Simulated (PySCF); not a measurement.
Several orderings of computed values.

All species are isolated and taken at one optimised geometry, non-relativistic unless stated; the electronic structure was computed with PySCF and density fitting.

The conformers computed, where there is a choice (atom-mapped SMILES and torsion angles):
- `[H]/[N:3]=[C:2](/[CH3:1])[CH2:4][O:5][C:6]([F:7])[F:8]`: C1–C2–C4–O5 -33°, C2–C4–O5–C6 106°, C4–O5–C6–F7 -96°
- `[CH2:1][NH:2][SiH2:3][SiH2:4][CH2:5][SiH3:6]`: C1–N2–Si3–Si4 -179°, N2–Si3–Si4–C5 173°, Si3–Si4–C5–Si6 -66°
- `[SiH3:1][CH2:2][SiH2:3][N-:4][SiH3:5]`: Si1–C2–Si3–N4 180°, C2–Si3–N4–Si5 180°
- `[CH3:1]/[C:2]=[CH:3]\[C:4](=[C:5]=[S:6])[C:7]#[C:8][CH3:9]`: C2–C3–C4–C5 -179°
- `[CH2:1][C:2]#[C:3][C:4](=[C:5]=[S:6])/[CH:7]=[CH:8]\[CH3:9]`: C3–C4–C7–C8 -173°
- `[O:1]=[C:2]1[C:3]([O:4][CH:5][O-:6])=[CH:7][S:8][C@H:9]1[F:10]`: C2–C3–O4–C5 14°, C3–O4–C5–O6 179°

(1) Rank by smallest rotational constant, highest first (GFN2-xTB).
A. `C/[C]=C\C(=C=S)C#CC` [radical]
B. `[SiH3]C[SiH2][N-][SiH3]`
C. `C1[C@](S1)(F)C`
D. `[H]/N=C(/C)CO[C](F)F` [radical]
E. `[CH2]N[SiH2][SiH2]C[SiH3]` [radical]

(2) By how much do the two ends of that ranking differ?

(3) Rank by isotropic g value, lowest first (unrestricted B3LYP/pcH-1, mean-field spin–orbit at GFN2-xTB geometries).
A. `[H]/N=C(/C)CO[C](F)F` [radical]
B. `[CH2]N[SiH2][SiH2]C[SiH3]` [radical]
C. `O=C1C(O[CH][O-])=CS[C@H]1F` [radical]
D. `[CH2]C#CC(=C=S)/C=C\C` [radical]
E. `CC#C[C@H]1C[C]([S-])S1` [radical]
F. `C/[C]=C\C(=C=S)C#CC` [radical]

Results:

(1) C (3.101 GHz), D (1.060 GHz), B (0.715 GHz), E (0.643 GHz), A (0.551 GHz).

(2) By 2.550 GHz, between `C[C@@]1(F)CS1` and `C/[C]=C\C(=C=S)C#CC` [doublet state].

(3) D (1.99650), F (2.00257), B (2.00283), A (2.00322), C (2.00373), E (2.00801).

Run times: 8 timed runs behind this (inputs of 10 to 18 atoms) needed 12 s to 2.8 min of wall time each (median 90 s), on one thread of various Arm Neoverse and Intel Xeon processors (where recorded). Some hosts were shared with other jobs.
